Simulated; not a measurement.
Program: an electronic-structure code.

input.yaml

```yaml
crystal:
  periodic: [false, false, false]
  atoms:
    - { symbol: B, position_ang: [0.111541, -0.197931, 0.095462] }
    - { symbol: H, position_ang: [0.42734, 0.678539, 0.875667] }
    - { symbol: F, position_ang: [1.104742, -0.6017, -0.758683] }
    - { symbol: F, position_ang: [-1.090817, -0.009819, -0.535721] }
    - { symbol: "N", position_ang: [-0.176398, -1.560759, 1.025334] }
    - { symbol: H, position_ang: [-0.498613, -2.266038, 0.379376] }
    - { symbol: C, position_ang: [0.973691, -2.042983, 1.795297] }
    - { symbol: H, position_ang: [1.783311, -2.263236, 1.10626] }
    - { symbol: H, position_ang: [1.296639, -1.257385, 2.47356] }
    - { symbol: H, position_ang: [0.721368, -2.935316, 2.366514] }
    - { symbol: H, position_ang: [-0.956505, -1.350571, 1.627636] }
basis:
  gaussian: { orbitals: def2-SVP }
hamiltonian:
  xc: hf
neb:
  order_check: false
  images: 5
  f_tol: 0.05
  max_iterations: 8
  spring: 0.5
  final_atoms:
    - { symbol: B, position_ang: [0.3054559, -0.84276627, -0.34170677] }
    - { symbol: H, position_ang: [-1.21945825, 1.26081641, 2.27525469] }
    - { symbol: F, position_ang: [1.31763375, 0.00168518, -0.2884916] }
    - { symbol: F, position_ang: [-0.64153933, -0.59828285, -1.22794455] }
    - { symbol: "N", position_ang: [0.22996355, -1.9497379, 0.4933763] }
    - { symbol: H, position_ang: [-0.56345307, -2.55025817, 0.39779943] }
    - { symbol: C, position_ang: [1.19554999, -2.33930041, 1.49436011] }
    - { symbol: H, position_ang: [1.60061929, -3.33363751, 1.2945038] }
    - { symbol: H, position_ang: [2.02316997, -1.63405233, 1.49532026] }
    - { symbol: H, position_ang: [0.75713939, -2.3459078, 2.49443439] }
    - { symbol: H, position_ang: [-1.30878218, 0.52424266, 2.36379593] }
  initial_path:
    images:
      - { positions_ang: [[0.111541, -0.197931, 0.095462], [0.42734, 0.678539, 0.875667], [1.104742, -0.6017, -0.758683], [-1.090817, -0.009819, -0.535721], [-0.176398, -1.560759, 1.025334], [-0.498613, -2.266038, 0.379376], [0.973691, -2.042983, 1.795297], [1.783311, -2.263236, 1.10626], [1.296639, -1.257385, 2.47356], [0.721368, -2.935316, 2.366514], [-0.956505, -1.350571, 1.627636]] }
      - { positions_ang: [[0.03769725, -0.13903335, 0.06951156], [0.24451985, 0.43654666, 1.10289386], [1.08074674, -0.36859007, -0.71652832], [-1.14161018, -0.04576225, -0.57459205], [-0.07488643, -1.63041755, 0.87454916], [-0.43658737, -2.36537705, 0.2618465], [0.95865353, -2.04784414, 1.78752219], [1.57934899, -2.55554345, 1.33891171], [1.48743705, -1.32784223, 2.22893383], [0.59777911, -2.55065626, 2.47049255], [-0.63679954, -1.2126793, 1.60716101]] }
      - { positions_ang: [[-0.0361465, -0.08013569, 0.04356112], [0.06169971, 0.19455432, 1.33012071], [1.05675147, -0.13548014, -0.67437364], [-1.19240337, -0.0817055, -0.61346309], [0.02662514, -1.70007611, 0.72376432], [-0.37456175, -2.46471609, 0.144317], [0.94361606, -2.05270529, 1.77974738], [1.37538698, -2.8478509, 1.57156341], [1.67823509, -1.39829946, 1.98430766], [0.47419022, -2.16599653, 2.57447111], [-0.31709407, -1.07478761, 1.58668601]] }
      - { positions_ang: [[-0.10999025, -0.02123804, 0.01761069], [-0.12112044, -0.04743802, 1.55734757], [1.03275621, 0.09762979, -0.63221896], [-1.24319655, -0.11764875, -0.65233414], [0.12813672, -1.76973466, 0.57297948], [-0.31253612, -2.56405514, 0.02678749], [0.92857859, -2.05756643, 1.77197257], [1.17142497, -3.14015835, 1.80421512], [1.86903314, -1.46875668, 1.7396815], [0.35060134, -1.78133679, 2.67844966], [0.00261139, -0.93689591, 1.56621102]] }
      - { positions_ang: [[0.0284918, -0.29508078, -0.1021618], [-0.48723304, 0.38864679, 1.79664994], [1.12771539, 0.06564825, -0.51764317], [-1.04264414, -0.27786012, -0.84420428], [0.16207899, -1.82973574, 0.54644509], [-0.3961751, -2.55945615, 0.15045814], [1.01756906, -2.15147776, 1.67943509], [1.31448974, -3.20465141, 1.63431134], [1.92041208, -1.52385523, 1.65822775], [0.48611402, -1.96952713, 2.61711124], [-0.4345198, -0.44984972, 1.83207266]] }
      - { positions_ang: [[0.16697385, -0.56892353, -0.22193429], [-0.85334565, 0.8247316, 2.03595232], [1.22267457, 0.03366672, -0.40306738], [-0.84209174, -0.43807148, -1.03607441], [0.19602127, -1.88973682, 0.5199107], [-0.47981409, -2.55485716, 0.27412879], [1.10655952, -2.24538909, 1.5868976], [1.45755451, -3.26914446, 1.46440757], [1.97179103, -1.57895378, 1.57677401], [0.62162671, -2.15771747, 2.55577281], [-0.87165099, 0.03719647, 2.09793429]] }
      - { positions_ang: [[0.3054559, -0.84276627, -0.34170677], [-1.21945825, 1.26081641, 2.27525469], [1.31763375, 0.00168518, -0.2884916], [-0.64153933, -0.59828285, -1.22794455], [0.22996355, -1.9497379, 0.4933763], [-0.56345307, -2.55025817, 0.39779943], [1.19554999, -2.33930041, 1.49436011], [1.60061929, -3.33363751, 1.2945038], [2.02316997, -1.63405233, 1.49532026], [0.75713939, -2.3459078, 2.49443439], [-1.30878218, 0.52424266, 2.36379593]] }
  n_images: 5
```

Run as:

```bash
$ dft run input.yaml --threads 2 --pin off --max-ram 3072MiB --backend cpu --events-out ev --progress --plain --runs-dir out
```

What happens when this is run?

The input was rejected before any iteration.

```
Error: YAML parse error: error: line 46 column 3: unknown field `n_images`, expected one of images, spring, climbing, order_check, relax_end_points, f_tol, exx_force_gate, max_iterations, max_displacement, density_extrapolation, optimiser, initial_path, freeze_fraction, magnetization_jump, magnetization_bend, levels_near_fermi, parallel_images, constraints, final_atoms
  --> <input>:46:3
   |
44 |       - { positions_ang: [[0.16697385, -0.56892353, -0.22193429], […
45 |       - { positions_ang: [[0.3054559, -0.84276627, -0.34170677], [-…
46 |   n_images: 5
   |   ^ unknown field `n_images`, expected one of images, spring, climbing, order_check, relax_end_points, f_tol, exx_force_gate, max_iterations, max_displacement, density_extrapolation, optimiser, initial_path, freeze_fraction, magnetization_jump, magnetization_bend, levels_near_fermi, parallel_images, constraints, final_atoms
```

Run time: the run behind this (11 atoms in its input) lasted 0.02 s of wall time on 2 threads of Arm Neoverse V2. The host was shared, and the program was a development build.
